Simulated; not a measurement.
A set of 12 reactions (ligand exchange), with CCSD(T)/CBS values in kJ/mol:

```tsv
reaction	ΔE
`CN[SiH](N)S` + HCl → `CN[SiH](S)Cl` + NH₃	-45.2
`O[CH2][AlH][Cl]` + `N=C=O` → `O=C=[N][AlH][Cl]` + CH₃OH	-167.3
`C[NH][InH2]` + `CCO` → `CC[O][InH2]` + CH₃NH₂	-14.0
`NC[SiH](Cl)Cl` + `S[SiH2]Cl` → `Cl[SiH2]S[SiH](Cl)Cl` + CH₃NH₂	-64.1
`OB(F)F` + `C=N` → `C=NB(F)F` + H₂O	64.6
`B[CH]([GaH2])CO` + `N[SiH2]F` → `BN[SiH2]F` + `OC[CH2][GaH2]`	-68.7
`BB(N)O` + `OB(S)Cl` → `BSB(O)Cl` + `NBO`	-111.4
`[BH2][AlH][BH]O` + HCl → `OBCl` + `[BH2][AlH2]`	-133.8
`F[B](F)[SnH3]` + `N[SiH3]` → `FB(F)N[SiH3]` + `[SnH4]`	-123.1
`CBBN` + `OC[SiH2]F` → `NBOC[SiH2]F` + `BC`	-142.1
`[SiH3]OB(S)O[SiH3]` + H₂S → `[SiH3]OB(S)S` + `O[SiH3]`	57.3
`NCC[SiH2]N` + `BNC` → `BN(C)[SiH2]N` + `CCN`	-56.2
```

Isolated molecules relaxed with PBE0-D4/def2-TZVP; ΔE leaves out vibrations. CCSD(T)/CBS adds triple-zeta CCSD(T) − MP2 to the extrapolated MP2 energy (def2 sets, frozen cores). This one scheme is used for every species. Functionals use def2-TZVPP. B3LYP here is the variant with VWN-RPA as its local correlation; programs differ in this. def2 core potentials past Kr. For Ga, In, Sn outer-core shells are correlated without core-valence functions, which leaves a few kJ/mol of doubt a bond. Scalar relativity is left out up to krypton. One conformer a species, not always the lowest. Close contacts that the SMILES don't draw, and that count in the energies: O···Ga 2.13 Å in `B[CH]([GaH2])CO`; Ga···O 2.21 Å in `OC[CH2][GaH2]`.

(1) Give the mean, mean absolute and largest difference (level minus CCSD(T)/CBS, kJ/mol) for: r2SCAN-D4, PBE0-D4, B3LYP-D4, ωB97X-V, B2PLYP, PBE, HF/def2-TZVPP, MP2/def2-TZVPP, CCSD/def2-TZVPP, CCSD(T)/def2-TZVPP, MP2/def2-QZVPP, SCS-MP2/def2-QZVPP, HF/CBS(def2), CCSD/CBS(def2). (Estimate.)

The largest T1 diagnostic in the set is 0.018, for `N=C=O` (customary mark 0.02).

CCSD(T)/CBS is a level of theory with its own doubt, and the functionals carry their triple-zeta basis error, so these figures describe this set and don't rank the functionals.

Answers

(1) The calculation gave: 
```
             level  mean  mean absolute  largest
         r2SCAN-D4  -0.6            2.8     -6.6
           PBE0-D4   1.5            3.7     10.5
          B3LYP-D4  -0.8            2.2     -5.8
           ωB97X-V   0.6            2.4      4.2
            B2PLYP  -1.2            2.7     -5.4
               PBE   4.4            8.0     18.5
     HF/def2-TZVPP  -5.2           13.0    -30.6
    MP2/def2-TZVPP  -3.4            4.8    -10.1
   CCSD/def2-TZVPP   0.6            4.4     -7.6
CCSD(T)/def2-TZVPP   0.6            2.7     -5.3
    MP2/def2-QZVPP  -3.8            4.5    -10.1
SCS-MP2/def2-QZVPP  -2.9            3.3     -8.4
      HF/CBS(def2)  -5.1           13.3    -30.8
    CCSD/CBS(def2)   0.1            1.9     -4.3
```

Wall times of runs on species here (2 to 15 atoms): PBE0-D4/def2-TZVPP single point (46 runs), 0.2 to 8.5 s each on 2 to 4 threads, plus one NVIDIA H100 GPU for 4 of the runs; r2SCAN-D4/def2-TZVPP single point (46 runs), 0.45 to 9.5 s each on 2 to 4 threads, plus one NVIDIA H100 GPU for 4 of the runs; wB97X-V/def2-TZVPP single point (46 runs), 0.45 to 16 s each on 2 to 4 threads, plus one NVIDIA H100 GPU for 4 of the runs; MP2/def2-QZVPP single point (31 runs), 4.2 to 42 s each on 2 to 4 threads, plus one NVIDIA H100 GPU for 6 of the runs; CCSD(T)/def2-TZVPP single point (46 runs), 0.25 s to 18 min each on 2 to 4 threads, plus one NVIDIA H100 GPU for 6 of the runs; PBE0-D4/def2-TZVP vibrational analysis (36 runs), 0.8 s to 5.3 min each on 2 to 4 threads. They ran on various AMD EPYC, Arm Neoverse and Intel Xeon processors (where recorded). Some hosts and some GPUs were shared, so the times are rough. The program was a development build.
